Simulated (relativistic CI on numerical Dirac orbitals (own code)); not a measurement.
## Slater and spin-orbit integrals, Ds XXXIII

Calculated at this level of theory: Dirac-Coulomb-Breit CI, KLI orbitals optimised for each configuration, model QED (radiative potential, 1s self-energy scaled to tabulated hydrogen-like ionisation energies), unscaled Slater integrals (own radial code, finite nucleus).

Slater integrals F^k, G^k are unscaled and averaged over j, outside the closed core [Kr] 4d10 4f14; ζ comes from projecting the Hamiltonian with its Breit term on Σ l·s of the shell.

- 5s²5p⁶5d⁹5f: ζ(5d) = 105020, F^2(5d,5f) = 176540, F^4(5d,5f) = 120880, G^1(5d,5f) = 217980, G^3(5d,5f) = 140570, G^5(5d,5f) = 103020, ζ(5f) = 18527 cm⁻¹; <r>(5d) = 0.5589, <r^2>(5d) = 0.3516, <r>(5f) = 0.5971, <r^2>(5f) = 0.4044 (bohr units).
- 5s²5p⁶5d⁹6s: ζ(5d) = 105570, G^2(5d,6s) = 50101 cm⁻¹; <r>(5d) = 0.5579, <r^2>(5d) = 0.3504, <r>(6s) = 0.7915, <r^2>(6s) = 0.6956 (bohr units).
- 5s²5p⁶5d⁹5g: ζ(5d) = 105080, F^2(5d,5g) = 173530, F^4(5d,5g) = 115890, G^2(5d,5g) = 148780, G^4(5d,5g) = 107540, G^6(5d,5g) = 82382, ζ(5g) = 1672.6 cm⁻¹; <r>(5d) = 0.5588, <r^2>(5d) = 0.3514, <r>(5g) = 0.6355, <r^2>(5g) = 0.4539 (bohr units).

Averages of the first 9 configurations, taken without configuration mixing, which lowers the lowest level and can move excited configurations by several eV; other configurations of the list can lie among them:

| Configuration | Parity | States | Average energy above the lowest level (eV) |
| --- | --- | --- | --- |
| 5s²5p⁶5d¹⁰ | even | 1 | 0.0 |
| 5s²5p⁶5d⁹5f | odd | 140 | 213.1 |
| 5s²5p⁶5d⁹6s | even | 20 | 234.0 |
| 5s²5p⁶5d⁹5g | even | 180 | 419.7 |
| 5s²5p⁵5d¹⁰5f | even | 84 | 472.9 |
| 5s²5p⁶5d⁹6p | odd | 60 | 338.2 |
| 5s²5p⁵5d¹⁰5g | odd | 108 | 680.0 |
| 5s5p⁶5d¹⁰5f | odd | 28 | 722.0 |
| 5s²5p⁶5d⁹6d | even | 100 | 448.3 |

The run behind this took 0.65 s of wall time on one thread of Intel Xeon 6975P-C (Granite Rapids). The host was shared, so the time is rough.
